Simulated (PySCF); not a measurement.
Isomers of C5H8N2S, one GFN2-xTB conformer each. Single-point energies are computed at PBE0/pcSseg-1 (PySCF, gas phase, no added dispersion term), electronic only.

| SMILES | GFN2-xTB relative energy (kJ/mol) |
| --- | --- |
| CCc1nnsc1C | 65.6 |
| CNc1cnsc1C | 48.8 |
| CCCc1ncns1 | 1.1 |
| CCc1nsnc1C | 0.0 |

Conformers: `[CH3:1][CH2:2][c:3]1[n:4][n:5][s:6][c:7]1[CH3:8]` with C1–C2–C3–N4 -104°; `[CH3:1][NH:2][c:3]1[cH:4][n:5][s:6][c:7]1[CH3:8]` with C1–N2–C3–C4 23°; `[CH3:1][CH2:2][CH2:3][c:4]1[n:5][cH:6][n:7][s:8]1` with C1–C2–C3–C4 65°, C2–C3–C4–N5 -134°; `[CH3:1][CH2:2][c:3]1[n:4][s:5][n:6][c:7]1[CH3:8]` with C1–C2–C3–N4 90°.

**Question.** What does PBE0/pcSseg-1 give for the same structures?

**Answer.** 
```json
{"SMILES": "CCCc1ncns1", "PBE0/pcSseg-1 E (Eh)": "-702.48617", "PBE0/pcSseg-1 (kJ/mol)": "0.0", "GFN2-xTB (kJ/mol)": "1.1", "point group": "C1"}
{"SMILES": "CCc1nsnc1C", "PBE0/pcSseg-1 E (Eh)": "-702.48371", "PBE0/pcSseg-1 (kJ/mol)": "6.5", "GFN2-xTB (kJ/mol)": "0.0", "point group": "C1"}
{"SMILES": "CNc1cnsc1C", "PBE0/pcSseg-1 E (Eh)": "-702.46861", "PBE0/pcSseg-1 (kJ/mol)": "46.1", "GFN2-xTB (kJ/mol)": "48.8", "point group": "C1"}
{"SMILES": "CCc1nnsc1C", "PBE0/pcSseg-1 E (Eh)": "-702.45740", "PBE0/pcSseg-1 (kJ/mol)": "75.5", "GFN2-xTB (kJ/mol)": "65.6", "point group": "C1"}
```

GFN2-xTB puts CCc1nsnc1C lowest instead; measured from each level's own lowest isomer, the values differ by up to 9.9 kJ/mol (CCc1nnsc1C: 65.6 against 75.5). As drawn, the highest has an N–N linkage, which the lowest lacks. Neighbours about 10 kJ/mol apart or less (CCCc1ncns1 and CCc1nsnc1C) can change places with a better method, another conformer or zero-point energy.

**Question.** Which frontier levels, dipoles and rotational constants go with these structures?

**Answer.** 
```csv
SMILES,"HOMO (eV, PBE0/pcSseg-1)",LUMO (eV),dipole (D),"A, B, C (MHz)"
CCCc1ncns1,-7.78,-1.20,2.49,"3475, 1254, 1124"
CCc1nsnc1C,-7.41,-1.17,2.44,"2761, 1496, 1057"
CNc1cnsc1C,-5.85,-0.48,3.92,"2978, 1445, 989.1"
CCc1nnsc1C,-7.20,-1.30,4.29,"2941, 1466, 1064"
```

Run times: 4 timed runs behind this (PBE0/pcSseg-1 NMR shielding; inputs of 16 atoms) needed 26 to 39 s of wall time each, on one thread of Arm Neoverse V1 or Arm Neoverse V2 (where recorded). Some hosts were shared, so the times are rough.
